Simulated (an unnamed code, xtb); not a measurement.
**Ranking isomers of C5H7FS2**

6 gas-phase structures of C5H7FS2, from a drawn sample of its isomers (lower ones may exist). Each was relaxed with GFN2-xTB; where two conformers were screened, the lower at r2SCAN-D4/def2-SVP//GFN2-xTB is listed:

A. `FCC1(S)CC(=S)C1`, a singlet
B. `CC#C[C@H](F)SSC`, a singlet
C. `CC(=S)[C@@H]1SC[C@H]1F`, a singlet
D. `FCSSC1=CCC1`, a singlet
E. `C#CCSS[C@H](C)F`, a singlet
F. `CSC1=C(F)CCS1`, a singlet

Question: Which do you expect lowest at r2SCAN-D4/def2-SVP//GFN2-xTB, and how would the others follow?

Answer: Calculated order at r2SCAN-D4/def2-SVP//GFN2-xTB: F (0.0), C (7.0), A (12.0), D (22.1), B (29.5), E (31.7) kcal/mol.

Energies above the lowest of each column, in kcal/mol; the last columns are at r2SCAN-D4/def2-SVP geometries and were run for some of them only (a dash: not run or not comparable):

```
structure  GFN2-xTB  HF/STO-3G  r2SCAN-D4/def2-SVP//GFN2-xTB  r2SCAN-D4/def2-SVP  CCSD(T)/def2-SVP + ΔMP2/def2-TZVPP
        F       0.0        0.0                           0.0                 0.0                                 0.0
        C       2.6       30.2                           7.0                 6.6                                 5.4
        A       7.1       40.8                          12.0                12.0                                   –
        D       9.4       37.6                          22.1                   –                                   –
        B      15.8       50.7                          29.5                   –                                   –
        E      19.4       55.4                          31.7                   –                                   –
```

Every level run on F puts it lowest or level with the lowest. Some further structures that were screened fall inside this span and aren't listed. Flexible structures stand in one conformer each, not always the lowest. Frequencies (GFN2-xTB) were run for C, F alone. ΔMP2 is the change of the MP2 energy from the smaller to the larger basis.

Over these structures GFN2-xTB departs from r2SCAN-D4/def2-SVP//GFN2-xTB by 4.9 kcal/mol on average once a common shift is removed. The r2SCAN-D4/def2-SVP//GFN2-xTB energy: about 2.4 s on a shared host (unnamed code).

Hardware for the timed runs behind this: 4 threads of Arm Neoverse V1. The machines were shared with other jobs. The unnamed code was a development build.
